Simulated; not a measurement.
All-electron atom: Sg2+ in [Rn] 5f14 6d(up 2.625, down 0.375) 7s(up 0.5, down 0.5) (fractional occupations, a model configuration).

All-electron calculation, scalar-relativistic Kohn-Sham, PBE, spin-polarised, spherical densities, finite nucleus; Fermi nuclear charge, rms radius 5.97 fm (estimated from 0.836 A^(1/3) + 0.57 fm). Program: a radial shooting solver on a logarithmic mesh with Libxc functionals.

Energy parts (hartree):
part                        energy
total                  -40453.4884
kinetic                 51248.2664
electron-nucleus      -105693.0926
Hartree                 14604.9992
exchange-correlation     -613.6613

Orbitals (lengths in bohr, moments of r in powers of bohr):
orbital   occ.  eigenvalue (hartree)       <r^4>
1s down      1             -6090.054   8.798e-08
1s up        1             -6090.054   8.798e-08
2s up        1             -1207.689  0.00001112
2s down      1             -1207.687  0.00001112
2p up        3             -941.5384  0.00001216
2p down      3             -941.5367  0.00001216
3s up        1             -318.8516   0.0003926
3s down      1             -318.8512   0.0003926
3p up        3             -247.1810   0.0005380
3p down      3             -247.1805   0.0005379
3d up        5             -198.3711   0.0004271
3d down      5             -198.3700   0.0004271
4s up        1             -88.43559    0.007439
4s down      1             -88.43416    0.007439
4p up        3             -65.17937     0.01138
4p down      3             -65.17808     0.01138
4d up        5             -46.57752     0.01387
4d down      5             -46.57596     0.01387
4f up        7             -28.51678     0.01323
4f down      7             -28.51533     0.01322
5s up        1             -21.93785      0.1138
5s down      1             -21.93425      0.1138
5p up        3             -14.34047      0.2006
5p down      3             -14.33751      0.2006
5d up        5              -7.77089      0.3661
5d down      5              -7.76808      0.3653
6s up        1              -4.00211       2.425
6s down      1              -3.98272       2.385
6p up        3              -2.15936       6.478
6p down      3              -2.12000       6.335
5f up        7              -1.76272       1.449
5f down      7              -1.75309       1.401
7s up      0.5              -0.81992       87.71
7s down    0.5              -0.77183       94.97
6d up    2.625              -0.76415       38.50
6d down  0.375              -0.70918       41.25

The highest occupied level is 6d down at -19.298 eV. The spin density at the nucleus is -39.44 e/bohr^3 (1s -0.12, 2s -3.30, 3s 1.25, 4s 1.90, 5s 0.82, 6s -66.79, 7s 26.80).

The calculation behind this needed 0.37 s of wall time on one thread (processor not recorded).
